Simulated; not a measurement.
One geometry of SiHMe2Cl (C2H7ClSi), several levels of theory.

```yaml
crystal:
  periodic: [false, false, false]
  atoms:
    - {symbol: Si, position_ang: [-0.264204, -0.449531, 0.449352]}
    - {symbol: H, position_ang: [-0.298186, -0.513051, 1.939969]}
    - {symbol: C, position_ang: [1.495263, -0.513069, -0.173369]}
    - {symbol: H, position_ang: [1.998618, -1.436448, 0.152713]}
    - {symbol: H, position_ang: [2.071350, 0.345767, 0.209963]}
    - {symbol: H, position_ang: [1.520100, -0.480632, -1.274370]}
    - {symbol: C, position_ang: [-1.173164, 1.060729, -0.167357]}
    - {symbol: H, position_ang: [-2.217899, 1.065567, 0.180133]}
    - {symbol: H, position_ang: [-1.178891, 1.088311, -1.268712]}
    - {symbol: H, position_ang: [-0.685580, 1.980122, 0.197909]}
    - {symbol: Cl, position_ang: [-1.267398, -2.147753, -0.246221]}
basis:
  gaussian: {orbitals: def2-TZVP, initial_orbitals: start.molden}
hamiltonian: {xc: hf}
scf: {omitted_lower_state_checks: [starts]}
output: {orbitals: {seedname: orbitals}}
```

The file start.molden holds the orbitals of an earlier run on this structure, at another level or in another basis.

```sh
$ dft run in.yaml --threads 4 --pin off --events-out ev --progress --plain --max-ram 3916MiB
```

Shortened log:

```
Functional definition: HF
  name "HF"
  cite "Fock, Z. Phys. 61, 126 (1930) doi:10.1007/BF01340294"
  parent pbe
  exchange = exact_x
  correlation = 0
these checks for a lower state are left out or cut short: starts
1404 factors; their error is unknown
mean field evaluation 1: about -22540.2924 eV, gradient 3.2e1 eV
mean field evaluation 2: about -22540.9432 eV, gradient 8.1e-1 eV
mean field evaluation 4: about -22541.2710 eV, gradient 4.5e-1 eV
mean field -22541.27113573 eV, -828.3764352159 hartree, gradient 1.0e-5 eV, S^2 0.000000; 0 other end points of the search recorded, 0 dependent functions left out
reference -22541.27113573 eV, -828.3764352159 hartree; 25, 25 occupied and 153, 153 virtual orbitals, 1404 factors
Total energy: -22541.27113573 eV, -828.3764352159 hartree
Checks for a lower state left out: starts
```

It took 0.75 s on 4 threads of Arm Neoverse V2 on a shared host.

As the first input, with `hamiltonian: {xc: {name: r2SCAN0}, dispersion: d4}` (abridged; 2.6 s):

```
Functional definition: r2SCAN0
mean field -22588.95061058 eV, -830.1286235983 hartree, gradient 2.2e-5 eV, S^2 0.000000
Total energy: -22589.01770921 eV, -830.1310894274 hartree
Checks for a lower state left out: starts
```

As the first input, with `hamiltonian: {xc: {name: BHLYP}, dispersion: d4}` (abridged; 1.5 s):

```
Functional definition: BHLYP
mean field -22590.77958437 eV, -830.1958371454 hartree, gradient 2.0e-5 eV, S^2 0.000000
Total energy: -22591.06729066 eV, -830.2064101565 hartree
Checks for a lower state left out: starts
```

As the first input, with `hamiltonian: {xc: pbe}`, `correlation: {method: rpa}` and without the key `output` (abridged; 2.2 s):

```
Functional definition: PBE
mean field -22579.65177020 eV, -829.7868975173 hartree, gradient 1.5e-6 eV, S^2 0.000000
12 core orbitals not correlated: weight in the atoms' cores, before any rotation towards them, 1.000 or more for the frozen orbitals, at most 0.000 for the correlated occupied ones
Total energy: -22570.49042166 eV, -829.4502241680 hartree
Checks for a lower state left out: starts
```

The first input with `hamiltonian: {xc: {name: BLYP}, dispersion: d4}` (abridged; 1.1 s):

```
Functional definition: BLYP
mean field -22590.43677739 eV, -830.1832392210 hartree, gradient 9.1e-6 eV, S^2 0.000000
Total energy: -22590.93994299 eV, -830.2017302159 hartree
Checks for a lower state left out: starts
```

First input, but with `gaussian: {orbitals: def2-TZVPD, initial_orbitals: start.molden}`, `hamiltonian: {xc: r2scan, dispersion: d4}` (abridged; 3.4 s):

```
Functional definition: r2SCAN
mean field -22589.28765093 eV, -830.1410096026 hartree, gradient 1.7e-5 eV, S^2 0.000000
Total energy: -22589.34465459 eV, -830.1431044484 hartree
Checks for a lower state left out: starts
```

First input, but with `gaussian: {orbitals: def2-SVP, initial_orbitals: start.molden}`, `hamiltonian: {xc: pbe, dispersion: d4}` (abridged; 0.65 s):

```
Functional definition: PBE
mean field -22569.97141437 eV, -829.4311510021 hartree, gradient 1.0e-5 eV, S^2 0.000000
Total energy: -22570.20212180 eV, -829.4396293437 hartree
Checks for a lower state left out: starts
```

Geometry: r2SCAN-D4/def2-SVP.

Correlated methods freeze 12 core orbitals.
